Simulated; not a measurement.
Input (B3LYP-D3(BJ)/def2-TZVP):

Input:
```yaml
crystal:
  periodic: [false, false, false]
  atoms:
    - {symbol: C, position_ang: [-0.01841796, -0.01463781, -0.58537806]}
    - {symbol: O, position_ang: [0.13896265, 0.04111335, 0.57449014]}
    - {symbol: H, position_ang: [-1.00119339, -0.24107996, -1.08365280]}
basis:
  gaussian:
    orbitals: def2-TZVP
hamiltonian:
  xc: b3lyp
  dispersion: d3bj
magnetization: {spin_polarized: true, initial_magnetization: 1}
phonons: {temperatures: {t_min: 298.15, t_max: 298.15, t_step: 100}}
```

Output:

```
Functional definition: B3LYP
integrals: 0.01 GiB planned
375 factors; their error is unknown
mean field: 0.15 GiB planned
mean field evaluation 1: about -3097.1161 eV, gradient 2.6e1 eV
mean field evaluation 2: about -3090.8455 eV, gradient 4.9e1 eV
mean field evaluation 4: about -3099.4772 eV, gradient 1.2e0 eV
mean field evaluation 8: about -3099.4887 eV, gradient 2.6e-2 eV
mean field evaluation 16: about -3099.4887 eV, gradient 4.4e-5 eV
mean field -3099.48870343 eV, -113.9041089421 hartree, gradient 4.4e-5 eV, S^2 0.753416; 0 other end points of the search recorded, 0 dependent functions left out
the calculation of the forces begins
reference -3099.48887535 eV, -113.9041152599 hartree; 8, 7 occupied and 60, 61 virtual orbitals, 375 factors
these checks for a lower state are left out or cut short: stability, starts, cluster_reference, orbital_swaps, neighbouring_geometries, increment
integrals: 0.01 GiB planned
375 factors; their error is unknown
mean field: 0.15 GiB planned
mean field -3099.48861906 eV, -113.9041058417 hartree, gradient 2.0e-6 eV, S^2 0.753433; 0 other end points of the search recorded, 0 dependent functions left out
the calculation of the forces begins
reference -3099.48879101 eV, -113.9041121606 hartree; 8, 7 occupied and 60, 61 virtual orbitals, 375 factors
these checks for a lower state are left out or cut short: stability, starts, cluster_reference, orbital_swaps, neighbouring_geometries, increment
integrals: 0.01 GiB planned
375 factors; their error is unknown
mean field: 0.15 GiB planned
mean field evaluation 32: about -3099.4886 eV, gradient 1.9e-6 eV
mean field -3099.48862835 eV, -113.9041061831 hartree, gradient 1.9e-6 eV, S^2 0.753400; 0 other end points of the search recorded, 0 dependent functions left out
the calculation of the forces begins
reference -3099.48880024 eV, -113.9041124999 hartree; 8, 7 occupied and 60, 61 virtual orbitals, 375 factors
these checks for a lower state are left out or cut short: stability, starts, cluster_reference, orbital_swaps, neighbouring_geometries, increment
integrals: 0.01 GiB planned
375 factors; their error is unknown
mean field: 0.15 GiB planned
mean field -3099.48855174 eV, -113.9041033676 hartree, gradient 2.2e-6 eV, S^2 0.753420; 0 other end points of the search recorded, 0 dependent functions left out
the calculation of the forces begins
reference -3099.48872370 eV, -113.9041096872 hartree; 8, 7 occupied and 60, 61 virtual orbitals, 375 factors
these checks for a lower state are left out or cut short: stability, starts, cluster_reference, orbital_swaps, neighbouring_geometries, increment
integrals: 0.01 GiB planned
375 factors; their error is unknown
mean field: 0.15 GiB planned
mean field -3099.48855348 eV, -113.9041034314 hartree, gradient 2.1e-6 eV, S^2 0.753412; 0 other end points of the search recorded, 0 dependent functions left out
the calculation of the forces begins
reference -3099.48872534 eV, -113.9041097473 hartree; 8, 7 occupied and 60, 61 virtual orbitals, 375 factors
these checks for a lower state are left out or cut short: stability, starts, cluster_reference, orbital_swaps, neighbouring_geometries, increment
integrals: 0.01 GiB planned
375 factors; their error is unknown
mean field: 0.15 GiB planned
mean field -3099.48868708 eV, -113.9041083412 hartree, gradient 1.9e-6 eV, S^2 0.753414; 0 other end points of the search recorded, 0 dependent functions left out
the calculation of the forces begins
reference -3099.48885898 eV, -113.9041146585 hartree; 8, 7 occupied and 60, 61 virtual orbitals, 375 factors
these checks for a lower state are left out or cut short: stability, starts, cluster_reference, orbital_swaps, neighbouring_geometries, increment
integrals: 0.01 GiB planned
375 factors; their error is unknown
mean field: 0.15 GiB planned
mean field evaluation 64: about -3099.4887 eV, gradient 2.0e-6 eV
mean field -3099.48868478 eV, -113.9041082568 hartree, gradient 2.0e-6 eV, S^2 0.753419; 0 other end points of the search recorded, 0 dependent functions left out
the calculation of the forces begins
reference -3099.48885671 eV, -113.9041145751 hartree; 8, 7 occupied and 60, 61 virtual orbitals, 375 factors
these checks for a lower state are left out or cut short: stability, starts, cluster_reference, orbital_swaps, neighbouring_geometries, increment
integrals: 0.01 GiB planned
375 factors; their error is unknown
mean field: 0.15 GiB planned
mean field -3099.48855726 eV, -113.9041035706 hartree, gradient 2.0e-6 eV, S^2 0.753410; 0 other end points of the search recorded, 0 dependent functions left out
the calculation of the forces begins
reference -3099.48872914 eV, -113.9041098870 hartree; 8, 7 occupied and 60, 61 virtual orbitals, 375 factors
these checks for a lower state are left out or cut short: stability, starts, cluster_reference, orbital_swaps, neighbouring_geometries, increment
integrals: 0.01 GiB planned
375 factors; their error is unknown
mean field: 0.15 GiB planned
mean field -3099.48855534 eV, -113.9041035001 hartree, gradient 2.0e-6 eV, S^2 0.753422; 0 other end points of the search recorded, 0 dependent functions left out
the calculation of the forces begins
reference -3099.48872730 eV, -113.9041098193 hartree; 8, 7 occupied and 60, 61 virtual orbitals, 375 factors
these checks for a lower state are left out or cut short: stability, starts, cluster_reference, orbital_swaps, neighbouring_geometries, increment
integrals: 0.01 GiB planned
375 factors; their error is unknown
mean field: 0.15 GiB planned
mean field -3099.48864621 eV, -113.9041068395 hartree, gradient 1.9e-6 eV, S^2 0.753402; 0 other end points of the search recorded, 0 dependent functions left out
the calculation of the forces begins
reference -3099.48881812 eV, -113.9041131568 hartree; 8, 7 occupied and 60, 61 virtual orbitals, 375 factors
these checks for a lower state are left out or cut short: stability, starts, cluster_reference, orbital_swaps, neighbouring_geometries, increment
integrals: 0.01 GiB planned
375 factors; their error is unknown
mean field: 0.15 GiB planned
mean field -3099.48863921 eV, -113.9041065821 hartree, gradient 2.1e-6 eV, S^2 0.753430; 0 other end points of the search recorded, 0 dependent functions left out
the calculation of the forces begins
reference -3099.48881114 eV, -113.9041129004 hartree; 8, 7 occupied and 60, 61 virtual orbitals, 375 factors
these checks for a lower state are left out or cut short: stability, starts, cluster_reference, orbital_swaps, neighbouring_geometries, increment
integrals: 0.01 GiB planned
375 factors; their error is unknown
mean field: 0.15 GiB planned
mean field evaluation 96: about -3099.4842 eV, gradient 1.7e-1 eV
mean field -3099.48869024 eV, -113.9041084574 hartree, gradient 1.7e-6 eV, S^2 0.753418; 0 other end points of the search recorded, 0 dependent functions left out
the calculation of the forces begins
reference -3099.48886214 eV, -113.9041147747 hartree; 8, 7 occupied and 60, 61 virtual orbitals, 375 factors
these checks for a lower state are left out or cut short: stability, starts, cluster_reference, orbital_swaps, neighbouring_geometries, increment
integrals: 0.01 GiB planned
375 factors; their error is unknown
mean field: 0.15 GiB planned
mean field -3099.48869051 eV, -113.9041084672 hartree, gradient 2.0e-6 eV, S^2 0.753414; 0 other end points of the search recorded, 0 dependent functions left out
the calculation of the forces begins
reference -3099.48886244 eV, -113.9041147855 hartree; 8, 7 occupied and 60, 61 virtual orbitals, 375 factors
Total energy: -3099.52153983 eV, -113.9053156578 hartree
Atom 0 at    -0.018418    -0.014638    -0.585378 Å, force    -0.001531    -0.000321     0.000974 eV/Å
Atom 1 at     0.138963     0.041113     0.574490 Å, force    -0.000061    -0.000042    -0.001595 eV/Å
Atom 2 at    -1.001193    -0.241080    -1.083653 Å, force     0.001593     0.000364     0.000621 eV/Å
Dipole moment:    -0.230693    -0.055367    -0.239579 e Å
Vibrations: 1107.57 1934.63 2642.91 cm⁻¹, zero-point energy 0.352432 eV
```
